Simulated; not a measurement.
Born–Oppenheimer molecular dynamics of C₂H₅NO₂Si (11 atoms, charge 0, multiplicity 1). It starts from a relaxed structure.

Method: RKS revPBE-D4/STO-3G.

* ensemble: NVT, Langevin thermostat
* time step: 0.5 fs
* steps asked: 600
* set temperature: 700 K
* friction: 0.05 /fs
* seed: 796532

Frames 5 fs apart, positions in Å, forces in eV/Å.

Velocities at 10.0 fs (Å/ps):

```
N 1.54 -1.61 2.36
C 1.79 -5.74 1.86
O -1.25 -3.63 -4.80
C 5.33 6.40 1.53
Si 7.47 5.92 3.62
O -1.92 -8.61 -7.63
H -29.35 17.17 -12.10
H -19.14 28.71 -48.38
H 27.25 20.90 6.39
H 7.39 0.50 -7.60
H -16.02 5.45 20.23
```

```xyz
11
Properties=species:S:1:pos:R:3:forces:R:3 time_fs=10.0 energy_less_start_eV=0.614 T=514
N 2.154 -2.082 -0.042 -2.66 1.22 0.21
C 0.980 -1.378 0.089 0.69 -1.27 -2.58
O -0.100 -1.120 -0.938 1.76 -0.43 0.87
C -0.646 -0.202 0.108 -1.63 0.64 1.02
Si -0.823 1.688 -0.346 1.12 -0.73 1.64
O 0.387 -0.591 1.129 0.62 0.44 0.44
H 2.372 -1.935 1.004 1.23 -0.30 0.72
H -1.607 -0.602 0.568 -0.16 0.18 -0.64
H -1.255 2.384 0.928 0.77 -0.28 -1.12
H 0.381 2.032 -1.119 -0.12 0.39 0.64
H -1.876 1.705 -1.248 -1.61 0.14 -1.21
11
Properties=species:S:1:pos:R:3:forces:R:3 time_fs=15.0 energy_less_start_eV=0.608 T=510
N 2.141 -2.087 -0.038 -1.64 1.27 2.23
C 0.971 -1.398 0.081 -0.03 -1.09 -3.28
O -0.099 -1.141 -0.947 1.42 0.26 0.99
C -0.643 -0.169 0.108 -1.75 -0.11 -1.04
Si -0.798 1.708 -0.337 -0.81 -0.94 -2.10
O 0.373 -0.615 1.097 -0.16 0.78 1.87
H 2.331 -1.881 1.064 0.99 -0.75 -1.12
H -1.725 -0.489 0.317 0.74 -0.22 0.54
H -1.037 2.452 0.857 0.02 0.46 0.64
H 0.397 2.105 -1.098 -0.30 0.17 0.28
H -2.063 1.723 -1.221 1.52 0.16 0.98
11
Properties=species:S:1:pos:R:3:forces:R:3 time_fs=20.0 energy_less_start_eV=0.440 T=593
N 2.120 -2.086 -0.013 -1.26 0.33 -0.60
C 0.940 -1.441 0.031 0.62 0.52 0.91
O -0.086 -1.157 -0.948 0.01 0.67 -0.04
C -0.674 -0.145 0.089 0.55 -0.79 -0.59
Si -0.789 1.738 -0.342 -1.36 -0.89 0.77
O 0.367 -0.608 1.107 -0.49 0.10 -0.20
H 2.476 -1.859 0.982 0.22 -0.19 0.26
H -1.746 -0.463 0.241 0.22 -0.39 0.71
H -0.826 2.594 0.851 -0.31 -0.39 -0.07
H 0.312 2.180 -1.066 1.38 0.48 -1.27
H -2.058 1.689 -1.092 0.41 0.55 0.13
11
Properties=species:S:1:pos:R:3:forces:R:3 time_fs=25.0 energy_less_start_eV=0.865 T=586
N 2.123 -2.092 0.017 -0.36 -0.23 -0.87
C 0.924 -1.499 0.012 1.70 1.84 3.71
O -0.052 -1.162 -0.962 -1.32 0.62 -1.08
C -0.727 -0.140 0.044 2.05 -1.59 0.79
Si -0.773 1.764 -0.353 1.28 -1.48 -1.10
O 0.371 -0.602 1.094 -1.24 0.00 -1.22
H 2.678 -1.924 0.968 -1.55 0.04 -0.86
H -1.803 -0.480 0.282 0.97 -0.14 0.01
H -0.618 2.574 0.785 -0.38 0.51 1.43
H 0.359 2.216 -1.171 -0.42 -0.35 -0.31
H -2.062 1.751 -0.960 -0.72 0.77 -0.50
11
Properties=species:S:1:pos:R:3:forces:R:3 time_fs=30.0 energy_less_start_eV=0.717 T=673
N 2.143 -2.114 0.043 -1.88 -0.26 -2.10
C 0.927 -1.547 0.067 0.38 2.47 1.20
O -0.031 -1.155 -0.983 -0.37 -0.25 -0.17
C -0.732 -0.172 0.016 1.90 -0.65 0.30
Si -0.753 1.778 -0.389 -1.71 -1.42 -0.02
O 0.341 -0.604 1.071 -0.72 -0.10 -0.34
H 2.620 -1.881 0.953 0.00 0.18 1.20
H -1.786 -0.515 0.297 0.64 -0.20 -0.13
H -0.520 2.438 0.915 -0.18 -0.07 -0.53
H 0.320 2.061 -1.335 -0.17 0.18 -0.06
H -2.213 1.968 -0.926 2.11 0.11 0.64
11
Properties=species:S:1:pos:R:3:forces:R:3 time_fs=35.0 energy_less_start_eV=0.811 T=465
N 2.129 -2.134 0.046 0.94 0.66 2.00
C 0.943 -1.552 0.123 -2.40 2.70 -1.89
O -0.026 -1.157 -1.007 0.82 -0.96 0.63
C -0.714 -0.226 -0.007 0.93 0.51 -0.66
Si -0.750 1.773 -0.421 2.30 -2.86 1.68
O 0.283 -0.627 1.044 0.68 0.10 1.36
H 2.569 -1.737 1.046 -0.69 -1.24 -1.77
H -1.706 -0.631 0.311 -0.53 -0.01 -0.13
H -0.437 2.305 0.926 0.10 0.19 -0.73
H 0.226 1.977 -1.489 0.00 0.30 0.22
H -2.023 2.145 -0.784 -2.15 0.62 -0.72
11
Properties=species:S:1:pos:R:3:forces:R:3 time_fs=40.0 energy_less_start_eV=0.871 T=415
N 2.125 -2.166 0.060 -3.00 0.98 -0.82
C 0.919 -1.512 0.147 0.70 -0.57 -3.83
O -0.022 -1.196 -1.026 1.40 -0.34 1.38
C -0.680 -0.227 -0.051 -2.15 -0.77 0.15
Si -0.726 1.750 -0.438 -1.59 -1.12 -1.06
O 0.259 -0.642 1.051 0.24 0.98 1.46
H 2.461 -1.795 0.984 1.34 -0.08 1.89
H -1.716 -0.730 0.251 1.11 1.31 -0.56
H -0.405 2.311 0.848 0.54 0.43 0.20
H 0.163 1.960 -1.610 -0.12 0.15 0.80
H -2.122 2.303 -0.805 1.52 -0.96 0.39
11
Properties=species:S:1:pos:R:3:forces:R:3 time_fs=45.0 energy_less_start_eV=0.536 T=916
N 2.102 -2.136 0.102 -0.79 0.88 1.00
C 0.911 -1.490 0.108 1.56 -0.16 0.20
O 0.027 -1.243 -1.013 0.25 0.84 0.12
C -0.677 -0.212 -0.084 1.47 -0.38 -0.12
Si -0.718 1.717 -0.458 1.70 -0.25 1.53
O 0.231 -0.649 1.090 -0.15 0.54 -0.66
H 2.494 -1.868 1.124 -0.59 -0.56 -1.11
H -1.628 -0.690 0.067 -2.24 -0.22 0.49
H -0.247 2.366 0.860 -0.27 -0.68 -1.65
H 0.135 1.956 -1.630 0.03 0.08 0.39
H -2.001 2.275 -0.728 -0.98 -0.09 -0.20
11
Properties=species:S:1:pos:R:3:forces:R:3 time_fs=50.0 energy_less_start_eV=0.773 T=421
N 2.064 -2.099 0.168 3.47 -1.93 -0.25
C 0.949 -1.509 0.069 -2.53 3.12 3.48
O 0.074 -1.260 -0.990 -1.27 1.11 -1.49
C -0.670 -0.233 -0.087 -1.60 -1.85 1.10
Si -0.707 1.708 -0.459 -0.42 -2.39 0.89
O 0.220 -0.646 1.116 0.16 -0.26 -2.09
H 2.481 -1.857 1.138 -0.38 -0.33 -0.26
H -1.765 -0.718 0.083 1.82 1.19 -0.37
H -0.124 2.329 0.657 0.58 0.63 1.17
H 0.090 1.915 -1.564 1.13 0.50 -1.91
H -2.041 2.167 -0.605 -0.95 0.21 -0.27
11
Properties=species:S:1:pos:R:3:forces:R:3 time_fs=55.0 energy_less_start_eV=0.948 T=330
N 2.073 -2.095 0.196 1.24 -1.38 -1.77
C 0.937 -1.493 0.088 0.33 1.61 4.27
O 0.094 -1.260 -0.981 -1.64 0.95 -2.14
C -0.693 -0.261 -0.106 3.92 1.04 0.77
Si -0.698 1.696 -0.455 -0.19 -0.09 -1.28
O 0.212 -0.655 1.121 -0.10 -0.01 -2.00
H 2.505 -1.941 1.147 -0.24 0.14 0.73
H -1.620 -0.691 0.112 -3.46 -1.06 0.25
H 0.015 2.376 0.659 -0.55 -0.38 -0.29
H 0.179 2.009 -1.714 -1.49 -0.45 1.47
H -2.216 2.095 -0.538 2.19 -0.37 -0.02
11
Properties=species:S:1:pos:R:3:forces:R:3 time_fs=60.0 energy_less_start_eV=0.583 T=784
N 2.121 -2.107 0.207 -2.16 0.97 0.05
C 0.904 -1.446 0.173 4.56 -2.37 0.44
O 0.087 -1.255 -0.993 -0.11 0.63 0.08
C -0.674 -0.273 -0.115 -1.76 0.33 0.85
Si -0.678 1.706 -0.468 1.20 -2.27 2.06
O 0.197 -0.657 1.125 -1.35 0.86 -0.70
H 2.473 -2.018 1.255 -0.68 0.16 -0.68
H -1.780 -0.688 0.034 1.64 0.77 -0.19
H 0.034 2.347 0.641 -0.19 -0.12 -0.10
H -0.032 2.056 -1.650 0.67 0.32 -1.68
H -2.035 1.996 -0.435 -1.81 0.70 -0.12
11
Properties=species:S:1:pos:R:3:forces:R:3 time_fs=65.0 energy_less_start_eV=0.657 T=661
N 2.125 -2.105 0.242 -2.71 1.04 0.19
C 0.909 -1.449 0.248 2.69 -1.87 -2.62
O 0.080 -1.238 -1.006 1.22 0.43 2.53
C -0.676 -0.261 -0.105 1.96 1.72 -0.56
Si -0.668 1.710 -0.477 -1.19 -2.17 -1.25
O 0.162 -0.640 1.156 -1.47 0.46 -0.80
H 2.359 -2.084 1.303 0.24 0.07 0.15
H -1.712 -0.552 -0.116 -1.85 -0.82 0.73
H 0.084 2.296 0.543 0.74 0.91 1.22
H -0.132 2.092 -1.804 -0.25 -0.26 0.46
H -2.130 1.917 -0.374 0.62 0.49 -0.06
```

Of the whole run (300 fs, mean temperature of the second half 786 K): The mean temperature of the second half is 12 % above the set value. A run of 0.3 ps of so small a system gives no equilibrium averages. Limits of this set-up: minimal basis.

Time of the run: 19 min on 1 thread of Arm Neoverse V1 (shared host), peak memory 0.086 GiB.
